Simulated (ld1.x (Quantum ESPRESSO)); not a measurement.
# Transferability test, RRKJ potential for terbium (Tb)

* Element: Tb (Z = 65)
* Generator: ld1.x (Quantum ESPRESSO) 7.5
* Type: norm-conserving RRKJ (Kleinman–Bylander form)
* Functional: PBEsol
* Relativity: scalar-relativistic
* Frozen core: [Kr]
* Valence charge: 29
* Reference configuration: 4d10 4f9 5s2 5p6 5d0 6s0 6p0 (charge +2)
* Partial waves: 5p (bound): rc 2.45 bohr; 4d (bound): rc 0.85 bohr; 4f (bound): rc 0.80 bohr; 5s (bound): rc 2.30 bohr
* Local potential: the s channel
* Core correction: none

Energies are relative to the spin-unpolarised reference configuration 4d10 4f9 5s2 5p6 5d0 6s0 6p0; without spin polarisation the order of configurations can differ from experiment. Not all tests gave a result: 2 of 7 tests not solved or not reliable. Left out of the table: 4d10 4f9 5s2 5p6 5d0 6s2 6p0 (pseudo-atom not self-consistent, printed error -11341 eV); 4d10 4f8 5s2 5p6 5d1 6s2 6p0 (pseudo-atom not self-consistent, printed error -11085 eV).

```
       valence configuration  charge  ΔE all-electron (eV)  error AE − PS (meV)
4d10 4f9 5s2 5p6 5d0 6s1 6p0      +1               -11.414                +1700
4d10 4f8 5s2 5p6 5d0 6s0 6p0      +3                25.343                 -9.1
4d10 4f9 5s2 5p6 5d0 6s0 6p2       0               -12.190                 -147
4d10 4f8 5s2 5p6 5d1 6s1 6p0      +1                -6.703                +1783
4d10 4f9 5s2 5p5 5d0 6s2 6p0      +1                12.465                +4319
```

Levels in the configuration 4d10 4f8 5s2 5p6 5d1 6s1 6p0:

```tsv
level	all-electron (eV)	pseudo (eV)
4d	-160.172	-159.268
4f	-15.418	-14.488
5s	-57.721	-57.264
5p	-34.315	-33.607
5d	-8.371	-7.198
6s	-9.425	-11.411
```

These tests converged, but a pseudo level misses the all-electron one widely, so the file describes the atom poorly there or has found another state: 4d10 4f8 5s2 5p6 5d0 6s0 6p0: empty 6s by 4.3 eV; 4d10 4f8 5s2 5p6 5d1 6s1 6p0: 6s by 2.0 eV; 4d10 4f9 5s2 5p5 5d0 6s2 6p0: 4f by 2.8 eV. ld1.x printed “convergence not achieved” for 5 of the counted tests; their residual had stalled under 1e-8, short of the target of 1e-14.

The calculation behind this took 8.1 s on one thread (processor not recorded).
